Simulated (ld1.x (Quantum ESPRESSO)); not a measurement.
Before and after: TM potential for Ra

- Element: Ra
- Generator: ld1.x (Quantum ESPRESSO) 7.5
- Type: norm-conserving Troullier–Martins (Kleinman–Bylander form)
- Functional: PBE
- Relativity: scalar-relativistic
- Frozen core: [Rn]
- Valence charge: 2
- Reference configuration: 6d0 7s1.75 7p0.25
- Partial waves: 7s (bound): rc 3.55 bohr; 7p (bound): rc 3.40 bohr; 6d (bound, empty): rc 4.20 bohr
- Local potential: all-electron potential smoothed inside 2.80 bohr (lloc = -2)
- Core correction: Bessel-smoothed model core inside 2.25 bohr

All-electron outer shells of the reference configuration (PBE, scalar-relativistic, ld1.x):

```
shell  level (eV)  outermost node (bohr)  outermost maximum (bohr)
   6s      -35.33                   0.86                      1.53
   6p      -16.93                   0.98                      1.84
   7s       -3.48                   2.00                      4.05
   6d       -1.55                   1.22                      3.00
   7p       -1.18                   2.56                      5.74
```

Change: core correction Bessel-smoothed model core inside 4.14 bohr.

Cutoffs: the cutoffs (Ry, on a coarse ladder) from which the occupation-weighted sum of valence levels, in a spherical-Bessel basis at the reference potential, stays within 10 and 1 mRy of its value at 400 Ry; they do not see the model core or the augmentation charge, which bear on the density cutoff. Errors are all-electron minus pseudo energies relative to the spin-unpolarised reference configuration.

Task: What does the change do?

Result: The potential gets neither clearly harder nor softer (6 Ry and 21 Ry → 6 Ry and 21 Ry); both files keep a bound ghost (p, s); of the 6 tests that both files solve, the error grows in 1 and shrinks in 5 by more than 15 % and 0.3 meV (median size 5.3 → 5.9 meV). A wider model core is smoother and lowers the density cutoff, which this test does not measure.

```csv
quantity,base,changed
"cutoff, loose",6 Ry,6 Ry
"cutoff, tight",21 Ry,21 Ry
bound ghosts,"p, s","p, s"
"tests counted (converged, no solver errors)",6 of 7,6 of 7
"error for 6d0 7s2 7p0, meV [ΔE -0.57 eV]",-0.8,-0.5
"error for 6d0 7s1 7p0, meV [ΔE 4.87 eV]",-16,-12
"error for 6d0 7s1.5 7p0, meV [ΔE 1.60 eV]",-2.7,-2.2
"error for 6d0.5 7s1.5 7p0, meV [ΔE 0.42 eV]",-7.8,-5.5
"error for 6d0 7s1 7p1, meV [ΔE 1.77 eV]",-2.0,+6.2
"error for 6d1 7s1 7p0, meV [ΔE 1.41 eV]",-21,-13
s: phases at 4.56 bohr within 0.05 rad from the reference energy up to (Ry; the scan ends near 5),1.2,1.2
p: phases at 4.56 bohr within 0.05 rad from the reference energy up to (Ry; the scan ends near 5),-0.1,-0.1
d: phases at 4.56 bohr within 0.05 rad from the reference energy up to (Ry; the scan ends near 5),1.0,1.0
```

Base: Tests not counted: 6d0 7s0 7p1 (solver errors, printed error -1.8 eV). Changed file: Tests not counted: 6d0 7s0 7p1 (solver errors, printed error -1.8 eV). A true bound ghost makes a file unfit for plane-wave use even where its test errors are small: the radial tests pick states by their node count and pass the ghost by. Where a test does run into it, the solver fails or the error is huge.

Cost: of two timed runs behind this, the shorter took 2.1 s of wall time and the longer 3.1 s, on one thread (processor not recorded).
